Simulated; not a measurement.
La IV, configuration [Kr] 4d10 5s2 5p5 6s1 (not the ground configuration).

Calculated with a radial shooting solver on a logarithmic mesh with Libxc functionals: non-relativistic Kohn-Sham, XLYP, spin-polarised, spherical densities, point nucleus; open shells are filled with parallel spins first (spin-orbit coupling, left out, can overturn this in heavy ions); relativity is left out, which matters for an element this heavy.

Energy parts (hartree):
| part | energy |
|---|---|
| total | -8222.3664 |
| kinetic | 8219.9966 |
| electron-nucleus | -19402.7394 |
| Hartree | 3157.2769 |
| exchange-correlation | -196.9004 |

Orbitals (lengths in bohr, moments of r in powers of bohr):
orbital  occ.  eigenvalue (hartree)   <1/r>
1s up       1             -1358.315   56.47
1s down     1             -1358.312   56.47
2s up       1             -211.1070   13.02
2s down     1             -211.1054   13.02
2p up       3             -199.5135   13.04
2p down     3             -199.5110   13.04
3s up       1             -45.96849   4.815
3s down     1             -45.96581   4.815
3p up       3             -40.98215   4.747
3p down     3             -40.97914   4.747
3d up       5             -31.69372   4.627
3d down     5             -31.69086   4.627
4s up       1             -10.07614   2.031
4s down     1             -10.07031   2.031
4p up       3              -8.23230   1.938
4p down     3              -8.22614   1.938
4d up       5              -5.00900   1.731
4d down     5              -5.00146   1.732
5s up       1              -2.31511  0.8314
5s down     1              -2.28021  0.8324
5p up       3              -1.79000  0.7493
5p down     2              -1.75492  0.7488
6s up       1              -0.81027  0.3750
6s down     0              -0.78911  0.3751

The highest occupied level is 6s up at -22.049 eV. Spin moment in Bohr magnetons: 2. The spin density at the nucleus is 11.63 e/bohr^3 (1s -0.08, 2s 0.03, 3s 0.02, 4s 0.07, 5s -0.23, 6s 11.82). Virial ratio -V/T = 2.00029. The electron density at the nucleus is 1.313e+05 e/bohr^3.

Cost: the calculation behind this took 0.2 s (wall time) on one thread (processor not recorded).
